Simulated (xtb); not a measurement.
Method: GFN2-xTB run with xtb 6.7.1.

```
xtb start.xyz --ohess tight --gfn 2 --chrg 0 --uhf 0 --iterations 400

# start.xyz
15

C      1.961683     0.359631    -0.065213
C      0.755502    -0.200833     0.682626
C     -0.383572    -0.508631    -0.260268
C     -1.795848    -0.520371     0.240099
C     -1.330450     0.580010    -0.665356
H      2.771750     0.583467     0.625175
H      2.322808    -0.359132    -0.797763
H      1.690012     1.273454    -0.588942
H      1.047026    -1.113164     1.210562
H      0.421763     0.523310     1.428820
H     -0.128932    -1.239541    -1.019182
H     -1.967452    -0.282948     1.279327
H     -2.479804    -1.257196    -0.153027
H     -1.188366     1.560513    -0.236120
H     -1.696117     0.601428    -1.680737
```

Output:

```
[...]
eigval :       89.03   206.67   233.89   370.62   437.43   795.38
eigval :      804.44   844.98   859.29   966.08   988.87  1011.14
eigval :     1068.13  1071.36  1093.65  1101.86  1119.21  1157.88
eigval :     1195.37  1254.70  1256.20  1323.09  1402.44  1413.33
eigval :     1442.81  1490.26  1496.73  1502.15  1507.76  2956.45
eigval :     2980.00  3029.90  3033.13  3037.29  3038.97  3086.18
eigval :     3086.92  3088.07  3106.64
           -------------------------------------------------
          |                Property Printout                |
           -------------------------------------------------

    * Orbital Energies and Occupations

         #    Occupation            Energy/Eh            Energy/eV
      -------------------------------------------------------------
         1        2.0000           -0.6385299             -17.3753
       ...           ...                  ...                  ...
         3        2.0000           -0.5737244             -15.6118
         4        2.0000           -0.5603921             -15.2490
         5        2.0000           -0.5505972             -14.9825
         6        2.0000           -0.5204453             -14.1620
         7        2.0000           -0.5031966             -13.6927
         8        2.0000           -0.4928555             -13.4113
         9        2.0000           -0.4723209             -12.8525
        10        2.0000           -0.4611881             -12.5496
        11        2.0000           -0.4429084             -12.0522
        12        2.0000           -0.4391901             -11.9510
        13        2.0000           -0.4301270             -11.7044
        14        2.0000           -0.4115288             -11.1983
        15        2.0000           -0.4033993             -10.9771 (HOMO)
        16                         -0.0466783              -1.2702 (LUMO)
        17                          0.0838597               2.2819
        18                          0.1154192               3.1407
        19                          0.1239498               3.3728
        20                          0.1442749               3.9259
        21                          0.1662336               4.5234
        22                          0.1770634               4.8181
        23                          0.1925236               5.2388
        24                          0.1929205               5.2496
        25                          0.2417215               6.5776
        26                          0.2643589               7.1936
       ...                                ...                  ...
        30                          0.3624912               9.8639
      -------------------------------------------------------------
                  HL-Gap            0.3567210 Eh            9.7069 eV
             Fermi-level           -0.2250388 Eh           -6.1236 eV

     #   Z          covCN         q      C6AA      α(0)
     1   6 C        3.753    -0.102    22.513     6.766
     2   6 C        3.801    -0.053    21.534     6.607
     3   6 C        3.859    -0.020    20.889     6.500
     4   6 C        3.806    -0.068    21.804     6.647
     5   6 C        3.806    -0.067    21.774     6.643
     6   1 H        0.925     0.033     2.546     2.495
     7   1 H        0.925     0.033     2.549     2.497
     8   1 H        0.925     0.037     2.487     2.466
     9   1 H        0.924     0.029     2.596     2.519
    10   1 H        0.924     0.034     2.528     2.487
    11   1 H        0.925     0.026     2.642     2.542
    12   1 H        0.926     0.030     2.580     2.512
    13   1 H        0.926     0.028     2.609     2.526
    14   1 H        0.926     0.032     2.562     2.503
    15   1 H        0.926     0.028     2.619     2.531

 Mol. C6AA /au·bohr⁶  :       1541.898470
 Mol. C8AA /au·bohr⁸  :      32676.986646
 Mol. α(0) /au        :         58.240252

Wiberg/Mayer (AO) data.
largest (>0.10) Wiberg bond orders for each atom

 ---------------------------------------------------------------------------
     #   Z sym  total        # sym  WBO       # sym  WBO       # sym  WBO
 ---------------------------------------------------------------------------
     1   6 C    3.997 --     2 C    1.015     7 H    0.988     8 H    0.988
                             6 H    0.988
     2   6 C    3.998 --     1 C    1.015     3 C    1.009    10 H    0.977
                             9 H    0.975
     3   6 C    3.948 --     2 C    1.009     5 C    0.975     4 C    0.975
                            11 H    0.972
     4   6 C    3.944 --    13 H    0.982     5 C    0.982    12 H    0.981
                             3 C    0.975
     5   6 C    3.944 --    15 H    0.982     4 C    0.982    14 H    0.981
                             3 C    0.975
     6   1 H    0.999 --     1 C    0.988
     7   1 H    0.999 --     1 C    0.988
     8   1 H    0.999 --     1 C    0.988
     9   1 H    0.999 --     2 C    0.975
    10   1 H    0.999 --     2 C    0.977
    11   1 H    0.999 --     3 C    0.972
    12   1 H    0.999 --     4 C    0.981
    13   1 H    0.999 --     4 C    0.982
    14   1 H    0.999 --     5 C    0.981
    15   1 H    0.999 --     5 C    0.982
 ---------------------------------------------------------------------------

Topologies differ in total number of bonds
Writing topology from bond orders to xtbtopo.mol

molecular dipole:
                 x           y           z       tot (Debye)
 q only:        0.066       0.020       0.027
   full:        0.053       0.013       0.018       0.146
molecular quadrupole (traceless):
                xx          xy          yy          xz          yz          zz
 q only:       -0.073       0.116      -0.023      -0.018       0.046       0.096
  q+dip:       -1.252      -0.013       0.362       0.534       1.267       0.890
   full:       -0.790       0.110       0.162       0.363       0.863       0.628

           -------------------------------------------------
          |                Geometry Summary                 |
           -------------------------------------------------

      molecular mass/u    :       70.1330870
   center of mass at/Å    :       -0.1243602      -0.0455264      -0.0106852
  moments of inertia/u·Å² :        0.4230977E+02   0.1605076E+03   0.1782056E+03
rotational constants/cm⁻¹ :        0.3984335E+00   0.1050270E+00   0.9459651E-01

 * 15 selected distances

     #   Z          #   Z                                           value/Å
     1   6 C        2   6 C                                       1.5258624 (max)
     2   6 C        3   6 C                                       1.5103902
     3   6 C        4   6 C                                       1.4983420
     3   6 C        5   6 C                                       1.4986040
     4   6 C        5   6 C                                       1.4990940
     1   6 C        6   1 H                                       1.0876336
     1   6 C        7   1 H                                       1.0879620
     1   6 C        8   1 H                                       1.0877361
     2   6 C        9   1 H                                       1.0936410
     2   6 C       10   1 H                                       1.0920488
     3   6 C       11   1 H                                       1.0839841
     4   6 C       12   1 H                                       1.0797281
     4   6 C       13   1 H                                       1.0794699
     5   6 C       14   1 H                                       1.0797304
     5   6 C       15   1 H                                       1.0794303 (min)

 * 2 distinct bonds (by element types)

   Z      Z             #   av. dist./Å        max./Å        min./Å
   1 H    6 C          10     1.0851364     1.0936410     1.0794303
   6 C    6 C           5     1.5064585     1.5258624     1.4983420
Molecule has no symmetry elements
It seems to be the C1 point group

           -------------------------------------------------
          |               Frequency Printout                |
           -------------------------------------------------
 projected vibrational frequencies (cm⁻¹)
eigval :       -0.00     0.00     0.00     0.00     0.00     0.00
eigval :       89.03   206.67   233.89   370.62   437.43   795.38
eigval :      804.44   844.98   859.29   966.08   988.87  1011.14
eigval :     1068.13  1071.36  1093.65  1101.86  1119.21  1157.88
eigval :     1195.37  1254.70  1256.20  1323.09  1402.44  1413.33
eigval :     1442.81  1490.26  1496.73  1502.15  1507.76  2956.45
eigval :     2980.00  3029.90  3033.13  3037.29  3038.97  3086.18
eigval :     3086.92  3088.07  3106.64
 reduced masses (amu)
   1:  9.84   2: 10.00   3:  8.92   4: 10.01   5:  8.78   6:  9.11   7:  7.57   8:  2.90
   9:  6.65  10:  7.32  11:  8.29  12:  2.22  13:  3.49  14:  4.75  15:  2.52  16:  7.68
  17:  3.77  18:  7.35  19:  3.98  20:  4.56  21:  8.63  22:  3.67  23:  5.16  24:  4.50
  25:  6.99  26:  3.22  27:  3.89  28:  4.41  29:  5.77  30:  3.27  31:  2.05  32:  2.24
  33:  6.02  34:  1.53  35:  1.84  36:  1.86  37:  1.59  38:  1.92  39:  1.93  40:  1.57
  41:  1.53  42:  1.88  43:  1.53  44:  1.61  45:  2.11
 IR intensities (km·mol⁻¹)
   1:  0.00   2:  0.00   3:  0.00   4:  0.00   5:  0.00   6:  0.00   7:  0.01   8:  0.06
   9:  0.14  10:  0.11  11:  0.26  12:  0.46  13:  6.86  14:  1.00  15:  0.96  16:  5.19
  17:  4.43  18:  2.42  19:  1.70  20:  0.41  21:  0.26  22:  1.23  23:  1.03  24:  0.00
  25:  0.02  26:  0.88  27:  1.04  28:  3.67  29:  1.31  30:  0.95  31:  0.06  32:  0.03
  33:  0.78  34:  2.42  35:  2.33  36: 47.76  37: 28.08  38: 20.61  39: 51.10  40: 42.58
  41: 48.98  42: 10.38  43: 19.65  44: 35.12  45: 87.46
 Raman intensities (Ä⁴*amu⁻¹)
   1:  0.00   2:  0.00   3:  0.00   4:  0.00   5:  0.00   6:  0.00   7:  0.00   8:  0.00
   9:  0.00  10:  0.00  11:  0.00  12:  0.00  13:  0.00  14:  0.00  15:  0.00  16:  0.00
  17:  0.00  18:  0.00  19:  0.00  20:  0.00  21:  0.00  22:  0.00  23:  0.00  24:  0.00
  25:  0.00  26:  0.00  27:  0.00  28:  0.00  29:  0.00  30:  0.00  31:  0.00  32:  0.00
  33:  0.00  34:  0.00  35:  0.00  36:  0.00  37:  0.00  38:  0.00  39:  0.00  40:  0.00
  41:  0.00  42:  0.00  43:  0.00  44:  0.00  45:  0.00
 output can be read by thermo (or use thermo option).
 writing <g98.out> molden fake output.
 recommended (thermochemical) frequency scaling factor: 1.0
           -------------------------------------------------
          |             Thermodynamic Functions             |
           -------------------------------------------------

c1  symmetry found (for desy threshold:  0.10E+00) used in thermo

          ...................................................
          :                      SETUP                      :
          :.................................................:
          :  # frequencies                          39      :
          :  # imaginary freq.                       0      :
          :  linear?                             false      :
          :  only rotor calc.                    false      :
          :  symmetry                               c1      :
          :  rotational number                       1      :
          :  scaling factor                  1.0000000      :
          :  rotor cutoff                   50.0000000 cm⁻¹ :
          :  imag. cutoff                  -20.0000000 cm⁻¹ :
          :.................................................:

    mode    ω/cm⁻¹     T·S(HO)/kcal·mol⁻¹    T·S(FR)/kcal·mol⁻¹   T·S(vib)
   ------------------------------------------------------------------------
       1     89.03    -1.09754 ( 90.95%)    -0.88518 (  9.05%)    -1.07833
       2    206.67    -0.61803 ( 99.66%)    -0.63596 (  0.34%)    -0.61809
       3    233.89    -0.55124 ( 99.79%)    -0.59933 (  0.21%)    -0.55134
   ------------------------------------------------------------------------

   temp. (K)  partition function   enthalpy   heat capacity  entropy
                                   cal/mol     cal/K/mol   cal/K/mol   J/K/mol
 298.15  VIB   10.6                 1929.803     14.979     11.102
         ROT  0.840E+05              888.752      2.981     25.514
         INT  0.891E+06             2818.555     17.960     36.617
         TR   0.568E+27             1481.254      4.968     38.643
         TOT                        4299.8093    22.9280    75.2596   314.8862

       T/K    H(0)-H(T)+PV         H(T)/Eh          T*S/Eh         G(T)/Eh
   ------------------------------------------------------------------------
    298.15    0.685218E-02    0.143424E+00    0.357583E-01    0.107666E+00
   ------------------------------------------------------------------------

         :::::::::::::::::::::::::::::::::::::::::::::::::::::
         ::                  THERMODYNAMIC                  ::
         :::::::::::::::::::::::::::::::::::::::::::::::::::::
         :: total free energy         -15.672552744090 Eh   ::
         ::.................................................::
         :: total energy              -15.780218960010 Eh   ::
         :: zero point energy           0.136572307496 Eh   ::
         :: G(RRHO) w/o ZPVE           -0.028906091576 Eh   ::
         :: G(RRHO) contrib.            0.107666215920 Eh   ::
         :::::::::::::::::::::::::::::::::::::::::::::::::::::

optimized geometry written to: xtbopt.xyz

           -------------------------------------------------
          | TOTAL ENERGY              -15.780218960010 Eh   |
          | TOTAL ENTHALPY            -15.636794470248 Eh   |
          | TOTAL FREE ENERGY         -15.672552744090 Eh   |
          | GRADIENT NORM               0.000266794364 Eh/α |
          | HOMO-LUMO GAP               9.706871798276 eV   |
           -------------------------------------------------

------------------------------------------------------------------------
```

Cost: about 0.6 core-seconds (a rough figure).
